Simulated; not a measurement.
Reactions of `C[SiH2][AlH][F]`.

Calculated with an electronic-structure code (gas phase, PBE0-D4/def2-TZVP geometries, no zero-point term in ΔE). CBS: MP2 limit from def2 TZ/QZ plus the TZ coupled-cluster correction, frozen cores. This one scheme is used for every species. Elements past krypton have def2 core potentials. For Ga, Se, Sn outer-core shells are correlated without core-valence functions, which leaves a few kJ/mol of doubt a bond. Scalar relativity is left out up to krypton. Each species was taken in one conformer, which may not be the lowest.

Task: Order these by ΔE at CCSD(T)/CBS, lowest first. (An estimate is asked.)
A. `C[SiH2][AlH][F]` + `C[SeH]` → `C[SiH2][Se]C` + `[F][AlH2]`
B. `C[SiH2][AlH][F]` + dimethylamine → `C[SiH2]N(C)C` + `[F][AlH2]`
C. `C[SiH2][AlH][F]` + `[CH3][SnH2][CH2]Cl` → `C[SiH2][Al]([F])[Cl]` + `[CH3][SnH2][CH3]`
D. `C[SiH2][AlH][F]` + `OB(O)O[SiH3]` → `O[B](O[SiH3])[AlH][F]` + `C[SiH2]O`
E. `C[SiH2][AlH][F]` + `C[BH][ZnH]` → `C[BH][AlH][SiH2]C` + `[F][ZnH]`
F. `C[SiH2][AlH][F]` + `S[SiH2][GaH2]` → `C[SiH2]S[SiH2][GaH2]` + `[F][AlH2]`
G. `C[SiH2][AlH][F]` + `N=C(N)O` → `N=[C](N)[AlH][F]` + `C[SiH2]O`
H. `C[SiH2][AlH][F]` + `O[SiH2]O` → `C[SiH2][SiH](O)O` + `[F][AlH2]`

Result: C (-2.58 eV), G (-1.16 eV), F (-0.79 eV), A (-0.70 eV), B (-0.51 eV), H (+0.16 eV), D (+0.74 eV), E (+1.06 eV).

Largest T1 diagnostic: 0.018, for `[F][ZnH]`.

Wall-clock times of runs on species here: PBE0-D4/def2-TZVP vibrational analysis (17 runs), 3 s to 3.1 min each. They ran on 2 to 4 threads of various AMD EPYC, Arm Neoverse and Intel Xeon processors (where recorded), plus one NVIDIA H100 GPU for 2 of the runs. Some shared hosts and GPUs; development build.
